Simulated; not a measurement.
Reactions of CH$_{5}$FGeO$_{2}$ (`[CH3][Ge]([OH])([OH])[F]`).

Isolated molecules relaxed with PBE0-D4/def2-TZVP; ΔE leaves out vibrations. CBS: MP2 limit from def2 TZ/QZ plus the TZ coupled-cluster correction, frozen cores. This one scheme is used for every species, atoms too. No spin–orbit coupling; open shells (•) take unrestricted orbitals. Spin–orbit coupling would lower the free atoms: a little for C, F, O; clearly for Ge. def2 core potentials past Kr. Bonds to Ge, W are less sure, by a few kJ/mol each and by 10 to 20 or more in all where they break to atoms, as the def2 sets lack core-valence functions. Scalar relativity is left out up to krypton. One conformer a species, not always the lowest.

| reaction | CCSD(T)/CBS(def2) (eV) |
| --- | --- |
| `[CH3][Ge]([OH])([OH])[F]` → `[OH][GeH]([OH])[CH2]F` | 2.21 |
| `[CH3][Ge]([OH])([OH])[F]` + `OC1([SiH3])CC1` → `[CH3][Ge]([OH])([OH])[SiH3]` + `OC1(F)CC1` | ? |
| `[CH3][Ge]([OH])([OH])[F]` → `C[O][GeH]([OH])[F]` | ? |
| `[CH3][Ge]([OH])([OH])[F]` → `[CH3]`• + `[OH][Ge]([OH])[F]`• | 4.02 |
| `[CH3][Ge]([OH])([OH])[F]` + `NC=O` → `CC(N)=O` + `[OH][GeH]([OH])[F]` | 0.30 |
| `[CH3][Ge]([OH])([OH])[F]` + `[O]=[W](=[O])([OH])[F]` → `[OH][Ge]([OH])([F])[F]` + `[CH3][W](=[O])(=[O])[OH]` | ? |
| `[CH3][Ge]([OH])([OH])[F]` + CH₃OH → `C[O][Ge]([CH3])([OH])[OH]` + H–F | 0.31 |
| `[CH3][Ge]([OH])([OH])[F]` + HCl → `[CH3][Ge]([OH])([OH])[Cl]` + H–F | -0.08 |
| `[CH3][Ge]([OH])([OH])[F]` → C• + F• + Ge• + 5 H• + 2 O• | 39.26 |
| `[CH3][Ge]([OH])([OH])[F]` + `C[CH](C)[AlH][OH]` → `[CH3][GeH]([OH])[F]` + `C[CH](C)[Al]([OH])[OH]` | -0.92 |

Fill in the missing values. (Estimate.)

Computed: `[CH3][Ge]([OH])([OH])[F]` + `OC1([SiH3])CC1` → `[CH3][Ge]([OH])([OH])[SiH3]` + `OC1(F)CC1`: +1.26 eV; `[CH3][Ge]([OH])([OH])[F]` → `C[O][GeH]([OH])[F]`: +1.14 eV; `[CH3][Ge]([OH])([OH])[F]` + `[O]=[W](=[O])([OH])[F]` → `[OH][Ge]([OH])([F])[F]` + `[CH3][W](=[O])(=[O])[OH]`: +0.70 eV.

Largest T1 diagnostic: 0.023, for `[CH3][W](=[O])(=[O])[OH]`.

Wall-clock times of runs on species here (2 to 15 atoms): PBE0-D4/def2-TZVP relaxation (22 runs), 0.65 s to 2.1 min each on 2 to 4 threads, plus one NVIDIA H100 GPU for 4 of the runs; PBE0-D4/def2-TZVP vibrational analysis (15 runs), 1.2 s to 3.1 min each on 2 to 4 threads. They ran on various AMD EPYC, Arm Neoverse and Intel Xeon processors (where recorded). Some hosts and some GPUs were shared with other jobs. The program was a development build.
